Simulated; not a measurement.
The numbers below are computed, except where a source is named.
Coulomb parameter of the 6d shell of neutral hassium in the model configuration [Rn] 5f14 6d7 7s1, as a second difference U = [E(n + 0.5) + E(n - 0.5) - 2 E(n)] / (0.5)^2 with all orbitals relaxed. "Bare": the charge of the atom changes with n. "Screened": the 7s shell takes up the change at fixed total charge, which measures U(6d,6d) + U(7s,7s) - 2 U(6d,7s). Level of theory: scalar-relativistic Kohn-Sham, SCAN, spin-unpolarised, spherical densities, finite nucleus; meta-GGA in the generalised Kohn-Sham scheme; Fermi nuclear charge, rms radius 5.97 fm (estimated from 0.836 A^(1/3) + 0.57 fm) (a radial shooting solver on a logarithmic mesh with Libxc functionals).

case                   configuration  E - E(n) (eV)
start              [Rn] 5f14 6d7 7s1          0.000
bare +0.5        [Rn] 5f14 6d7.5 7s1         -1.335
bare -0.5        [Rn] 5f14 6d6.5 7s1          3.311
screened +0.5  [Rn] 5f14 6d7.5 7s0.5          1.590
screened -0.5  [Rn] 5f14 6d6.5 7s1.5         -1.550

U(bare) = 7.903 eV, U(screened by 7s) = 0.159 eV, against the Slater integral F0(6d,6d) = 11.656 eV with frozen orbitals. The step up makes a negative ion, whose loosely bound charge lowers the bare value.

Run times: 5 timed runs behind this needed 0.24 to 0.26 s of wall time each (median 0.25 s), on one thread (processor not recorded).
